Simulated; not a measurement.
Basis-set extrapolation for CH$_{3}$BF$_{2}$O (`COB(F)F`) (PBE0-D4/def2-TZVP geometry, frozen core). Multiplicity 1, RHF reference.

```csv
,def2-TZVPP,def2-QZVPP
HF,-338.367881,-338.383542
MP2 correlation,-0.993789,-1.079036
CCSD(T) correlation,-1.043493,not run
```

Energies in hartree. Use E(X) = E(∞) + A·exp(−7.88·√X) for Hartree–Fock and E(X) = E(∞) + B·X^(−2.97) for correlation, with X = 3 and 4, and add CCSD(T) minus MP2 of the smaller set to the MP2 limit.

Q: What is the CCSD(T) energy at the basis-set limit?

A: HF limit: -338.383542 + (-0.015661) × 0.13774 = -338.38570. MP2 limit: -1.079036 + (-0.085247) × 0.74074 = -1.14218. Higher-order term: -1.043493 − (-0.993789) = -0.04970. Total: -339.57758 hartree, 436.4 kJ/mol below CCSD(T)/def2-TZVPP.

Wall times of runs on this molecule (8 atoms): PBE0-D4/def2-TZVPP single point, 2.8 s; CCSD(T)/def2-TZVPP single point, 1.9 min. They ran on 2 threads (processor not recorded). The program was a development build.
